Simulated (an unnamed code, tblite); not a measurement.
Forces on cis-OsMe2(PF3)4 (C₂H₆F₁₂OsP₄) at its r2SCAN-D4/def2-SVP geometry. The state is a singlet with charge 0.

In the def2 sets Os takes a core potential; there is no spin–orbit coupling. The xTB rows come from tblite. Single mean-field runs in def2-TZVP are fitted with def2-universal-jkfit.

GFN1-xTB (tblite), largest force 1.85 eV/Å:

```xyz
25
positions Å, forces eV/Å
C     2.094    0.003    0.377    0.318    0.006    0.062
C     0.198   -1.010   -1.862    0.023   -0.155   -0.284
F    -3.102    1.398   -0.558    0.126   -0.267    0.040
F    -3.317   -0.627    0.710    0.170    0.131   -0.213
F    -2.878   -0.725   -1.640    0.055    0.102    0.169
F    -1.061    0.431    3.252    0.144    0.149   -0.216
F    -1.022    2.537    2.103    0.139   -0.266    0.012
F     1.022    1.538    2.845   -0.178   -0.047   -0.090
F    -0.649    2.383   -2.265    0.197   -0.043    0.175
F     1.641    1.705   -2.136   -0.098    0.121    0.019
F     0.773    3.230   -0.511   -0.071   -0.201   -0.153
F    -1.168   -3.055    0.766    0.216    0.137    0.060
F     0.362   -2.256    2.450   -0.070   -0.014   -0.258
F     1.178   -2.945    0.310   -0.105   -0.033    0.113
Os   -0.114    0.050    0.074    1.351   -0.595   -0.877
P    -2.324    0.024   -0.351   -1.837    0.031   -0.235
P    -0.289    1.124    2.044   -0.269    0.894    1.602
P     0.384    1.847   -1.186    0.295    0.993   -0.711
P     0.036   -2.032    0.913    0.098   -1.164    0.455
H     2.380   -0.528    1.299   -0.182    0.092   -0.346
H     2.522    1.013    0.474   -0.216   -0.307   -0.130
H     2.575   -0.498   -0.475   -0.096    0.198    0.353
H    -0.328   -1.977   -1.895    0.220    0.304    0.127
H     1.271   -1.194   -2.016   -0.414    0.027   -0.022
H    -0.183   -0.437   -2.722    0.184   -0.093    0.346
```

GFN2-xTB (tblite), largest force 2.10 eV/Å:

```
C -0.334 0.058 0.051
C -0.153 0.158 0.264
F -0.432 -0.321 -0.053
F -0.388 0.147 -0.347
F -0.471 0.246 0.318
F 0.115 0.460 0.258
F 0.105 -0.023 0.531
F -0.502 0.183 0.312
F 0.401 0.386 -0.120
F -0.305 0.604 -0.047
F 0.073 0.203 -0.525
F 0.329 -0.380 0.266
F -0.018 -0.555 -0.128
F -0.364 -0.311 0.481
Os 1.656 -0.729 -1.073
P 0.907 -0.036 0.097
P 0.160 -0.432 -0.787
P -0.336 -1.380 0.928
P -0.073 1.562 -0.663
H -0.113 0.052 -0.297
H -0.138 -0.255 -0.132
H -0.046 0.226 0.414
H 0.212 0.222 0.083
H -0.467 0.000 -0.081
H 0.183 -0.083 0.252
```

PBE-D4/def2-TZVP (unnamed code), largest force 0.57 eV/Å:

```
C 0.280 0.001 0.050
C 0.026 -0.134 -0.250
F 0.149 -0.245 0.051
F 0.190 0.120 -0.186
F 0.100 0.125 0.214
F 0.128 0.123 -0.230
F 0.129 -0.260 -0.021
F -0.216 -0.072 -0.140
F 0.199 -0.100 0.225
F -0.242 0.063 0.165
F -0.092 -0.272 -0.123
F 0.227 0.212 0.038
F -0.078 0.045 -0.304
F -0.225 0.141 0.138
Os -0.020 0.006 0.013
P -0.501 0.050 0.034
P -0.174 0.247 0.405
P 0.153 0.435 -0.335
P 0.068 -0.529 0.191
H -0.023 0.044 -0.092
H -0.040 -0.098 -0.017
H -0.058 0.038 0.061
H 0.057 0.089 0.005
H -0.083 0.025 0.031
H 0.045 -0.054 0.079
```

Wall time with 25 atoms in the input: PBE-D4/def2-TZVP single point in the unnamed code, 9 s on one NVIDIA H100 GPU, with 2 threads of AMD EPYC 7R13. The hosts and some GPUs were shared, and the unnamed code was a development build.
